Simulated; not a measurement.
Species: Bh II. Configuration: [Rn] 5f14 6d4 7s1 7d1 (not the ground configuration). Calculated with a radial shooting solver on a logarithmic mesh with Libxc functionals: non-relativistic Kohn-Sham, BLYP, spin-polarised, spherical densities, point nucleus; open shells are filled with parallel spins first (spin-orbit coupling, left out, can overturn this in heavy ions); relativity is left out, which matters for an element this heavy.

Normalised radial functions P(r) = r R(r), r in bohr:

r,6p down,7d up
0.001814,0.0040,0.0000
0.002538,0.0076,0.0000
0.003552,0.0141,0.0001
0.00497,0.0255,0.0002
0.006955,0.0448,0.0006
0.009733,0.0750,0.0014
0.01373,0.1184,0.0034
0.01921,0.1664,0.0077
0.02688,0.1968,0.0160
0.03762,0.1659,0.0298
0.05264,0.0317,0.0470
0.07366,-0.1733,0.0561
0.1039,-0.2683,0.0357
0.1454,-0.0429,-0.0220
0.2035,0.3237,-0.0742
0.2847,0.2506,-0.0434
0.3984,-0.3273,0.0653
0.5575,-0.4926,0.1105
0.7801,0.2127,-0.0023
1.1,0.9330,-0.1671
1.54,0.9018,-0.2042
2.155,0.4540,-0.0590
3.015,0.1251,0.1963
4.22,0.0166,0.4121
5.905,0.0008,0.4514
8.329,0.0000,0.2869
11.65,0.0000,0.0978
16.31,0.0000,0.0152

6p down: eigenvalue -49.880 eV, 4 radial nodes at r = 0.0556, 0.151, 0.333, 0.720 bohr, <r> = 1.42 bohr, 90 % of the charge inside 2.03 bohr. 7d up: eigenvalue -4.029 eV, 4 radial nodes at r = 0.130, 0.329, 0.777, 2.35 bohr, <r> = 6.01 bohr, 90 % of the charge inside 8.75 bohr.

Timing: the run behind this took 0.31 s of wall time on one thread (processor not recorded).
